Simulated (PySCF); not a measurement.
BBrClF, singlet, at a GFN2-xTB geometry.

Here is a job for PySCF.
```python
from pyscf import gto, scf, dft
from pyscf.prop import polarizability

mol = gto.M(
    atom='''
B    -0.63530624    0.09060175   -0.26285208
F    -1.72139616   -0.65123299   -0.32083313
Cl   -0.65943557    1.65632806   -0.95470123
Br    0.85370004   -0.64998540    0.58376227
''',
    basis='def2-svp',
    verbose=4,
)

mf = dft.RKS(mol)
mf.xc = 'pbe'
mf.kernel()
alpha = mf.Polarizability().polarizability()[2, 2]
print('alpha_zz =', alpha)
```

What does this run give for the total energy, Mulliken (on the basis functions themselves) charges in atom order, HOMO-LUMO gap, number of basis functions, nuclear repulsion energy?


The total energy is -3157.9257 Eh, the Mulliken (on the basis functions themselves) charges in atom order is B1 0.03, F2 -0.01, Cl3 0.01, Br4 -0.03 and the HOMO-LUMO gap is 5.57 eV. The number of basis functions is 78. The nuclear repulsion energy comes out as 285.6748 Eh.
